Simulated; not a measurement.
Ideal-gas functions of AlFGeH4, SMILES `[F][GeH2][AlH2]` at 800 K and 1 bar, from a frequency run at PBE0-D4/def2-TZVP.

Molar mass 122.62 g/mol, point group Cs (symmetry number 1), electronic degeneracy 1, moments of inertia 44.866, 175.903, 214.522 u Å². Harmonic wavenumbers (cm⁻¹, unscaled): 74, 121, 313, 316, 413, 564, 666, 669, 747, 777, 867, 1921, 1945, 2108, 2115.

Use S(trans) = R[1.5 ln M + 2.5 ln T − 1.1517]; rotational temperatures θ = 24.2544 K / I; S(rot) = R[ln(√π/σ · √(T³/θAθBθC)) + 1.5]; for each mode x = 1.438777 ν̃/T, S = R[x/(eˣ − 1) − ln(1 − e⁻ˣ)] and H = RT x/(eˣ − 1); 1 cm⁻¹ = 0.0119627 kJ/mol; R = 8.31446 J/(mol·K).

Q: By hand: the entropy, in J/(mol·K).

A: Translation 189.3. Rotation: θ = 0.5406, 0.1379, 0.1131 K, giving 120.5. Vibration, mode by mode: 25.09, 21.01, 13.20, 13.12, 10.98, 8.54, 7.29, 7.26, 6.46, 6.18, 5.42, 1.20, 1.16, 0.92, 0.91, in all 128.7. Electronic 0.0. Sum 438.5 J/(mol·K).

Q: By hand: H − E and G − E in kJ/mol, counted from the electronic energy.

A: Zero-point energy ½ × 13616 × 0.0119627 = 81.4; thermal vibration 48.9; translation, rotation and pV give 4 RT = 26.6. H − E = 156.9 kJ/mol, and G − E = 156.9 − 800 × 438.5/1000 = -193.9 kJ/mol.

Vibration gives 29 % of the entropy, 46.1 J/(mol·K) of it from the modes under 150 cm⁻¹: soft modes count most, and the harmonic formula is weakest for them.

Wall-clock times of runs on this molecule (7 atoms): PBE0-D4/def2-TZVP relaxation, 29 s; PBE0-D4/def2-TZVP vibrational analysis, 77 s. They ran on 2 threads of Arm Neoverse V1. The hosts were shared, so the times are rough. The program was a development build.
